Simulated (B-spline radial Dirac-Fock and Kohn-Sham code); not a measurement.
Calculated with a radial B-spline solver, using the Dirac equation of a negative muon with reduced mass in the field of a spherical finite nucleus, with the Uehling potential to all orders; nuclear polarisation, deformation, hyperfine structure, self-energy, higher-order vacuum polarisation, relativistic recoil and electron screening are left out. The nuclear charge is a Fermi distribution (skin thickness 2.3 fm).

Question: A muonic atom of atomic mass 282.17 u emits these computed lines: 2p3/2 → 1s1/2 7472 keV, 3d5/2 → 2p3/2 4027 keV, 4f7/2 → 3d5/2 1697 keV, 5g9/2 → 4f7/2 783.0 keV. Which element is it, and what rms charge radius was used?

Answer: Darmstadtium (Z = 110, nuclide ²⁸²Ds); the high transitions hardly feel the nucleus and fix Z. The 2p → 1s line lies 26280 keV below the value for a point nucleus without QED, which for this nuclear model gives a radius near 6.05 fm (6.0522 fm was used).
